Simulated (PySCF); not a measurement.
Computed with PySCF with PBE-D3(BJ)/def2-TZVP // PBE-D3(BJ)/def2-SVP. Gas-phase values, no solvent. 

Reference species: [Mo(Cl)6] (neutral, multiplicity 1).

The HOMO is -7.84 eV. The LUMO comes out as -6.29 eV and the mean distance from the central atom to its bonded neighbours is 2.315 Å.

After one change: the HOMO increases by 1.13 eV; the LUMO rises by 1.18 eV; the mean distance from the central atom to its bonded neighbours falls by 0.071 Å.

### Question
What was changed between the two runs? The new species is one of these.
A) [Mo(Cl)(CH3)5]
B) [Mo(Cl)3(CH3)3]
C) [Mo(Cl)4(CH3)2]
D) [Mo(Cl)5(CH3)]

### Answer
B, [Mo(Cl)3(CH3)3]
